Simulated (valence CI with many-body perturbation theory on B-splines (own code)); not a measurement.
## From CI to CI+MBPT in Mt LXVIII

Calculated by relativistic CI+MBPT: six valence electrons over a frozen Dirac-Fock core [Kr], radial functions for each j: 7 s, 7 p, 8 d, 6 f, 4 g, 1 h, with the one-electron correlation potential Σ1, the two-electron term Σ2, the three-electron term Σ3, Breit, model QED; selected CI, second order for the rest, scaled by the run's own slope (own B-spline code, finite nucleus).

No measured spectrum was set against this ion. As an estimate, large intervals hold to a few tenths of a per cent, small ones and those within an open d or f shell to about a per cent. Among the levels kept, up to 480 cm⁻¹ of a level comes from second order outside the variational space, and about a tenth of that is noise between levels of different J, which matters for small intervals. The list stops below the first excitations out of the core. Only levels of the ground parity were solved; by the run's estimate the other parity begins above the list, which can be wrong where configurations are misplaced.

Each rung adds one term. CI alone is the Dirac-Coulomb CI over the frozen core; QED comes last and gives the full result, which names the levels. Energies are above (4d3/2^4 4d5/2^2) J=4 on the same rung, in cm⁻¹.

Levels are named by their leading jj configuration (3d3/2^4 stands for four electrons in 3d with j = 3/2), which in mixed levels can hold well under half, so a name can repeat and another be missing. Letters in brackets count levels of one name in rising energy.

```csv
Level,CI alone
(4d3/2^4 4d5/2^2) J=2,41596
(4d3/2^4 4d5/2^2) J=0,148217
(4d3/2^3 4d5/2^3) J=3 [a],1056150
(4d3/2^3 4d5/2^3) J=4 [a],1060450
(4d3/2^3 4d5/2^3) J=1 [a],1080950
(4d3/2^3 4d5/2^3) J=5,1111990
(4d3/2^3 4d5/2^3) J=6,1118710
(4d3/2^3 4d5/2^3) J=2 [a],1144620
(4d3/2^3 4d5/2^3) J=3 [b],1155970
(4d3/2^3 4d5/2^3) J=0,1195390
(4d3/2^3 4d5/2^3) J=1 [b],1228240
(4d3/2^3 4d5/2^3) J=4 [b],1236740
(4d3/2^3 4d5/2^3) J=3 [c],1239290
(4d3/2^3 4d5/2^3) J=2 [b],1240800
```

**Question.** What do these energies become with core correlation, Breit and QED?

**Answer.** (4d3/2^4 4d5/2^2) J=2 43010 (+1414); (4d3/2^4 4d5/2^2) J=0 153511 (+5295); (4d3/2^3 4d5/2^3) J=3 [a] 1052380 (-3770); (4d3/2^3 4d5/2^3) J=4 [a] 1054040 (-6411); (4d3/2^3 4d5/2^3) J=1 [a] 1079430 (-1525); (4d3/2^3 4d5/2^3) J=5 1099140 (-12848); (4d3/2^3 4d5/2^3) J=6 1102030 (-16685); (4d3/2^3 4d5/2^3) J=2 [a] 1136830 (-7791); (4d3/2^3 4d5/2^3) J=3 [b] 1146590 (-9384); (4d3/2^3 4d5/2^3) J=0 1186210 (-9176); (4d3/2^3 4d5/2^3) J=1 [b] 1222010 (-6225); (4d3/2^3 4d5/2^3) J=4 [b] 1224930 (-11816); (4d3/2^3 4d5/2^3) J=3 [c] 1229260 (-10035); (4d3/2^3 4d5/2^3) J=2 [b] 1232350 (-8448).

**Question.** How does the ionisation energy move along the ladder, and which term matters most?

**Answer.** CI alone 4830.9, + Σ1 4833.8, + Σ2 4838.8, + Σ3 4838.6, + Breit 4835.3, + QED 4835.3 eV. The largest step is Σ2, 5.0 eV. NIST lists 4830 ± 40 eV (theoretical).

The run behind this took 17 min (wall time) on one thread of Intel Xeon at 2.3 GHz. The host was shared, so the time is rough.
